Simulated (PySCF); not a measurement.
Gas-phase reaction: 2 Si2O2 + 6 H2O + 2 C3H8O (1-propanol) = 3 Si(OH)3OCH3 + (CH3)3SiH

Method: PySCF energies plus ideal-gas RRHO corrections (1 bar). † marks an energy on the PBE0/def2-TZVP geometry and frequencies; other levels use their own. MP2 and CCSD(T) freeze the core. 6-31G* has spherical d functions here. All species are closed-shell singlets. Si2O2, Si(OH)3OCH3: computed as isolated molecules; such fragments, hydroxides, amides, oligomers or adducts are transient or little studied in the gas. MP2 isn't extrapolated to the basis-set limit. CCSD(T) isn't extrapolated to the basis-set limit.

| level | ΔH°(298 K), kJ |
|---|---|
| CCSD(T)/def2-SVP† | ___ |
| HF/6-31G* | -1347 |
| MP2/def2-SVP† | -1260 |
| MP2/def2-TZVPP† | ___ |
| PBE/def2-SVP | -1225 |
| PBE/def2-TZVP† | -1196 |
| r2SCAN/def2-TZVP† | -1387 |
| ωB97M-V/def2-TZVP† | ___ |
| ωB97X-V/def2-TZVP† | ___ |

Q: Some entries are withheld; supply them.

A: 
- CCSD(T)/def2-SVP†, ΔH°(298 K), kJ: -1188
- MP2/def2-TZVPP†, ΔH°(298 K), kJ: -1304
- ωB97M-V/def2-TZVP†, ΔH°(298 K), kJ: -1281
- ωB97X-V/def2-TZVP†, ΔH°(298 K), kJ: -1342
